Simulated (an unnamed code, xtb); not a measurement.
# Relative energy of two conformers of CH5GaO3

Structure I is `C[O][Ga]([OH])[OH]`, a singlet and structure II is `C[O][Ga]([OH])[OH]`, a singlet. Both are isolated molecules in the gas phase, relaxed with PBE0-D4/def2-SVP.

I (Å):

```xyz
10

C    -3.3219   -1.1002    0.5758
Ga   -1.7614    1.2158    0.2266
O    -2.3728   -0.2103    1.0799
O    -0.5552    2.2122    1.0474
O    -2.3083    1.6747   -1.4037
H    -4.2136   -1.1274    1.2278
H    -2.9093   -2.1244    0.5362
H    -3.6744   -0.8529   -0.4457
H    -0.2776    2.9651    0.5152
H    -2.9677    1.0897   -1.7895
```

II (Å):

```xyz
10

C     0.0708   -1.6546    0.1076
Ga    0.0449    1.1581   -0.1839
O     0.4862   -0.5178   -0.5869
O    -1.0071    1.5716    1.1810
O     0.6896    2.4509   -1.2005
H     0.9373   -2.1893    0.5376
H    -0.4467   -2.3560   -0.5715
H    -0.6253   -1.4403    0.9431
H    -1.3123    0.8125    1.6872
H     1.2457    2.1138   -1.9108
```

**Question.** Estimate which is lower in electronic energy at CCSD(T)/def2-SVP + ΔMP2/def2-TZVPP, and by roughly how much.

**Answer.** Too close to call at this level: CCSD(T)/def2-SVP + ΔMP2/def2-TZVPP gives E(II) − E(I) = −0.004 eV.

The same difference at several levels:

| level | geometry | E(II) − E(I) (eV) | departure from the last row (eV) | job, with rough time for the two |
| --- | --- | --- | --- | --- |
| PBE0-D4/def2-SVP | PBE0-D4/def2-SVP | −0.006 | −0.003 | optimisation, 41 s |
| HF/def2-SVP | PBE0-D4/def2-SVP | −0.005 | −0.002 | part of the CCSD(T) run |
| MP2/def2-SVP | PBE0-D4/def2-SVP | −0.006 | −0.003 | part of the CCSD(T) run |
| CCSD(T)/def2-SVP | PBE0-D4/def2-SVP | −0.007 | −0.003 | single point |
| CCSD(T)/def2-SVP + ΔMP2/def2-TZVPP | PBE0-D4/def2-SVP | −0.004 |  | single point, 48 s |

The largest departure from CCSD(T)/def2-SVP + ΔMP2/def2-TZVPP is that of CCSD(T)/def2-SVP, 0.003 eV. Levels run at GFN2-xTB geometries aren't shown. The last row adds to CCSD(T) the change of the MP2 difference between the two basis sets, here +0.003 eV.

With thermal terms from frequencies at re-optimised GFN2-xTB minima (ideal gas, soft modes damped towards free rotors, one conformer each, 298.15 K, 1 atm): on the last row, ΔE + ΔZPE = −0.005, ΔH = −0.004, ΔG = −0.006 eV.

The correlated steps freeze 13 core orbitals; the filled d shell of Ga is correlated, in a basis made for valence electrons. Codes used: unnamed code, xtb 6.7.1; the last row on 2 threads of Intel(R) Xeon(R) Platinum 8259CL CPU @ 2.50GHz (Skylake/Cascade Lake) on a shared host.
